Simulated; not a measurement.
`CB(Cl)B[SiH3]` + H₂O → `OB[SiH3]` + `CBCl`  (formal hydrolysis of a B–B bond)

Isolated molecules relaxed with PBE0-D4/def2-TZVP; ΔE leaves out vibrations. CCSD(T)/CBS is the MP2 limit (def2-TZVPP, def2-QZVPP) plus CCSD(T) − MP2 in def2-TZVPP, frozen cores. This one scheme is used for every species. Functionals use def2-TZVPP. One conformer a species, not always the lowest.

`CB(Cl)B[SiH3]`:

Z-matrix (Å, degrees):
```
C
B 1 1.554
H 1 1.099 2 107.4
H 1 1.091 2 113.8 3 -118.5
H 1 1.093 2 112.2 3 116.4
Cl 2 1.783 1 118.9 3 -77.8
B 2 1.645 1 133.2 3 97.7
Si 7 2.013 2 121.9 1 -86.2
H 7 1.199 2 121.2 1 96.0
H 8 1.494 7 105.4 2 105.8
H 8 1.488 7 112.7 2 -136.7
H 8 1.488 7 114.1 2 -12.3
```

H₂O:

Cartesian coordinates in Å:
```
O -0.274 0.109 0.254
H 0.400 -0.563 0.375
H -0.126 0.454 -0.629
```

`OB[SiH3]`:

```xyz
8

O    -1.589   -0.893   -0.197
B    -0.249   -0.823   -0.046
Si    0.643    0.992    0.093
H    -1.924   -1.793   -0.254
H     0.392   -1.843    0.004
H     1.653    1.138   -0.995
H     1.381    1.089    1.386
H    -0.308    2.134    0.009
```

`CBCl`:

Cartesian coordinates in Å:
```
C -0.666 -0.071 -0.264
B 0.753 -0.013 0.351
Cl 1.788 1.384 0.147
H -0.971 0.828 -0.800
H -1.397 -0.288 0.524
H -0.723 -0.929 -0.946
H 1.217 -0.910 0.988
```

```json
{"level": "PBE-D4", "ΔE (kJ/mol)": "-129.6", "difference from CCSD(T)/CBS": "5.0"}
{"level": "ωB97M-V", "ΔE (kJ/mol)": "-143.2", "difference from CCSD(T)/CBS": "-8.6"}
{"level": "B2PLYP", "ΔE (kJ/mol)": "-147.5", "difference from CCSD(T)/CBS": "-12.9"}
{"level": "PBE0", "ΔE (kJ/mol)": "-136.4", "difference from CCSD(T)/CBS": "-1.8"}
{"level": "SCS-MP2/def2-TZVPP", "ΔE (kJ/mol)": "-146.6", "difference from CCSD(T)/CBS": "-12.0"}
{"level": "CCSD(T)/def2-TZVPP", "ΔE (kJ/mol)": "-140.6", "difference from CCSD(T)/CBS": "-6.0"}
{"level": "MP2/def2-QZVPP", "ΔE (kJ/mol)": "-138.8", "difference from CCSD(T)/CBS": "-4.2"}
{"level": "HF/CBS(def2)", "ΔE (kJ/mol)": "-155.5", "difference from CCSD(T)/CBS": "-20.9"}
{"level": "MP2/CBS(def2)", "ΔE (kJ/mol)": "-136.3", "difference from CCSD(T)/CBS": "-1.7"}
{"level": "CCSD/CBS(def2)", "ΔE (kJ/mol)": "-135.7", "difference from CCSD(T)/CBS": "-1.1"}
{"level": "CCSD(T)/CBS", "ΔE (kJ/mol)": "-134.6", "difference from CCSD(T)/CBS": "0"}
```

Largest T1 diagnostic among the species: 0.014.

The D4 term adds +9.2 kJ/mol with B3LYP and +5.4 kJ/mol with PBE0; it sums over pairs of atoms, weighted by their polarisabilities, and B3LYP, whose exchange is more repulsive, gets the larger term. In def2-TZVPP, CCSD(T) changes the Hartree–Fock value by +14.9 kJ/mol (the triples alone add +1.2 kJ/mol) and MP2 changes it by +13.3 kJ/mol.

B3LYP here is the variant with VWN-RPA as its local correlation; programs differ in this.

CCSD(T)/CBS has its own doubt, a few kJ/mol and more with outer-core shells, so smaller differences from it don't rank the levels.

Wall-clock times of runs on species here (3 to 12 atoms): CCSD(T)/def2-QZVPP single point, 1.4 s on 2 threads; PBE0-D4/def2-TZVPP single point (4 runs), 0.2 to 2.6 s each on 2 to 4 threads; B97M-V/def2-TZVPP single point (3 runs), 0.55 to 7 s each on 2 threads; MP2/def2-QZVPP single point (3 runs), 9 to 20 s each on 2 to 4 threads; PBE0-D4/def2-TZVP relaxation (4 runs), 0.8 to 45 s each on 2 to 4 threads; PBE0-D4/def2-TZVP vibrational analysis (3 runs), 0.8 to 57 s each on 2 threads. They ran on Arm Neoverse V1 or Intel Xeon Platinum 8488C (where recorded). Some hosts were shared, and the program was a development build.
